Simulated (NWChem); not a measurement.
Molecule: C$_{4}$H$_{4}$N$_{2}$; SMILES C=C=C(N)C#N

```xyz
10

C      0.8394    -2.2729    -0.0142
C      0.2432    -1.1129     0.0192
C     -0.3630     0.0627     0.0047
N     -1.7621     0.2714    -0.0689
C      0.4397     1.2578    -0.0188
N      1.0753     2.2319    -0.0092
H      1.1594    -2.7820     0.8954
H      1.0526    -2.7840    -0.9538
H     -2.2829    -0.5804     0.1132
H     -2.0778     1.0159     0.5464
```
Atoms are numbered in this order, from 1.

All runs: NWChem. All runs use the structure optimised with B3LYP/6-31G* (spherical d).

For level LDA (Slater exchange, VWN5)/def2-TZVP:

| Property | Value |
|---|---|
| highest occupied level (eV) | -5.93 |
| orbital gap (eV) | 3.71 |
| dipole (D) | 4.61 |

Task: Estimate the same quantities for level Hartree-Fock/def2-TZVP.

Result: highest occupied level (eV): -9.60
orbital gap (eV): 12.30
dipole (D): 4.83
